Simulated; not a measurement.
Cr+, 23 electrons, occupied as [Ne] 3s2 3p5 3d5 4s1 (not the ground configuration). Calculated with a radial shooting solver on a logarithmic mesh with Libxc functionals: non-relativistic Kohn-Sham, LDA (Slater exchange, VWN5 correlation), spin-polarised, spherical densities, point nucleus; open shells are filled with parallel spins first.

Local quantities along the radius. ELF = 1/(1 + alpha^2) is the electron localisation function; alpha = (tau - tau_W)/tau_unif compares the Pauli kinetic energy density with that of the uniform gas (summed over spins).

```
   r/bohr * ELF (the largest magnitude, 1, reaches the edge; | marks zero)
 0.003153 |                                                      *
 0.004105 |                                                      *
 0.005388 |                                                      *
 0.007073 |                                                      *
  0.00921 |                                                      *
  0.01209 |                                                      *
  0.01587 |                                                      *
  0.02066 |                                                      *
  0.02712 |                                                      *
   0.0356 |                                                     *
  0.04635 |                                                   *
  0.06084 |                                          *
  0.07986 |                      *
    0.104 |              *
   0.1365 |                       *
   0.1792 |                                       *
   0.2333 |                                             *
   0.3062 |                                       *
   0.4019 |              *
   0.5233 |           *
   0.6869 |                                  *
   0.9017 |                                          *
    1.184 |                                     *
    1.541 |                       *
    2.023 |              *
    2.655 |                  *
    3.457 |                          *
    4.538 |                           *
    5.957 |                 *
    7.756 |   *
```

On this mesh the ELF has minima near r = 0.10, 0.46, 2.0 bohr, which separate the shells, and maxima near 0.23 (0.83), 0.90 (0.79), 4.0 (0.53).

Run time: the calculation behind this took 0.11 s of wall time on one thread (processor not recorded).
